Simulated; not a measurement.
Consider the ligand exchange at the Sb–C bond: `C[O][SbH][CH](C)C` + H–F → `C[O][SbH][F]` + propane.

Isolated molecules relaxed with PBE0-D4/def2-TZVP; ΔE leaves out vibrations. CCSD(T)/CBS adds triple-zeta CCSD(T) − MP2 to the extrapolated MP2 energy (def2 sets, frozen cores). This one scheme is used for every species. Functionals use def2-TZVPP. HSE06 is defined as in plane-wave codes. Elements past krypton have def2 core potentials. For Sb outer-core shells are correlated without core-valence functions, which leaves a few kJ/mol of doubt a bond. One conformer a species, not always the lowest.

| level | ΔE (kcal/mol) | difference from CCSD(T)/CBS |
| --- | --- | --- |
| LDA (SPW92) | -19.9 | -0.4 |
| PBE-D4 | -21.7 | -2.2 |
| r2SCAN-D4 | -23.6 | -4.1 |
| B97M-V | -27.3 | -7.8 |
| r2SCAN0-D4 | -22.0 | -2.5 |
| HSE06-D4 | -20.4 | -0.9 |
| CAM-B3LYP-D4 | -25.2 | -5.7 |
| ωB97M-V | -23.0 | -3.5 |
| r2SCAN0 | -22.9 | -3.4 |
| BHLYP | -27.2 | -7.7 |
| LC-ωPBE | -25.3 | -5.8 |
| CCSD/def2-SVP | -20.8 | -1.3 |
| HF/def2-TZVPP | -29.0 | -9.5 |
| HF/def2-QZVPP | -30.2 | -10.7 |
| MP2/def2-QZVPP | -17.4 | 2.1 |
| CCSD/CBS(def2) | -20.8 | -1.3 |
| CCSD(T)/CBS | -19.5 | 0 |

Largest T1 diagnostic among the species: 0.015.

The D4 term adds +4.2 kcal/mol with B3LYP and +2.4 kcal/mol with PBE0; it sums over pairs of atoms, weighted by their polarisabilities, and B3LYP, whose exchange is more repulsive, gets the larger term. In def2-TZVPP, CCSD(T) changes the Hartree–Fock value by +10.7 kcal/mol (the triples alone add +1.3 kcal/mol) and MP2 changes it by +12.7 kcal/mol. From PBE to PBE0 (25 % exact exchange), in def2-TZVPP and without D4, ΔE moves by +1.4 kcal/mol.

B3LYP here is the variant with VWN-RPA as its local correlation; programs differ in this.

CCSD(T)/CBS has its own doubt, a few kJ/mol and more with outer-core shells, so smaller differences from it don't rank the levels.

Wall times of runs on species here (2 to 17 atoms): CCSD(T)/def2-QZVPP single point, 0.75 s on 2 threads; CCSD(T)/def2-SVP single point (4 runs), 0.15 to 8 s each on 2 to 3 threads, plus one NVIDIA H100 GPU for one of the runs; wB97M-V/def2-TZVPP single point (4 runs), 0.55 to 15 s each on 2 to 3 threads, plus one NVIDIA H100 GPU for one of the runs; PBE0-D4/def2-TZVP vibrational analysis (3 runs), 1.2 s to 1.7 min each on 2 threads. The processor wasn't recorded. Some GPUs were shared with other jobs. The program was a development build.
